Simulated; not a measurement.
Reactions of `F[SiH2]C[SiH](F)F`.

Isolated molecules relaxed with PBE0-D4/def2-TZVP; ΔE leaves out vibrations. CCSD(T)/CBS adds triple-zeta CCSD(T) − MP2 to the extrapolated MP2 energy (def2 sets, frozen cores). This one scheme is used for every species. Elements past krypton have def2 core potentials. For Te outer-core shells are correlated without core-valence functions, which leaves a few kJ/mol of doubt a bond. One conformer a species, not always the lowest.

| reaction | HF/CBS(def2) (kJ/mol) | CCSD(T)/CBS(def2) (kJ/mol) |
| --- | --- | --- |
| `F[SiH2]C[SiH](F)F` + H₂Te → `F[SiH2]C[TeH]` + `F[SiH2]F` | 57 | 48 |
| `F[SiH2]C[SiH](F)F` + `C=CC[SiH3]` → `F[SiH2]C[SiH3]` + `C=CC[SiH](F)F` | 1 | 1 |
| `F[SiH2]C[SiH](F)F` + `[CH3][AlH2]` → `[CH3][AlH][CH2][SiH2]F` + `F[SiH2]F` | 2 | -2 |
| `F[SiH2]C[SiH](F)F` + `C[SiH](F)[O][AlH2]` → `C[SiH](F)[SiH2]F` + `F[SiH](F)C[O][AlH2]` | 309 | 298 |
| `F[SiH2]C[SiH](F)F` + `O[SiH](O)O[SiH2]F` → `O[SiH](O)O[SiH](F)F` + `F[SiH2]C[SiH2]F` | -6 | -6 |
| `F[SiH2]C[SiH](F)F` + `[NH2][AlH2]` → `F[SiH2][NH][AlH2]` + `C[SiH](F)F` | -79 | -69 |
| `F[SiH2]C[SiH](F)F` + H₂O → `O[SiH](F)F` + `C[SiH2]F` | -129 | -105 |
| `F[SiH2]C[SiH](F)F` + H₂ → `F[SiH2]C[SiH2]F` + H–F | 140 | 138 |
| `F[SiH2]C[SiH](F)F` + `C=N` → `C=N[SiH](F)F` + `C[SiH2]F` | -55 | -39 |
| `F[SiH2]C[SiH](F)F` + `F[SiH2]S[SiH2]Cl` → `F[SiH](F)S[SiH2]Cl` + `F[SiH2]C[SiH2]F` | 10 | 11 |

Largest T1 diagnostic: 0.013, for `C=N[SiH](F)F`.

Wall times of runs on species here: PBE0-D4/def2-TZVP vibrational analysis (21 runs), 0.15 s to 5.9 min each. They ran on 2 to 4 threads of various AMD EPYC, Arm Neoverse and Intel Xeon processors (where recorded), plus one NVIDIA H100 GPU for one of the runs. Some shared hosts and GPUs; development build.
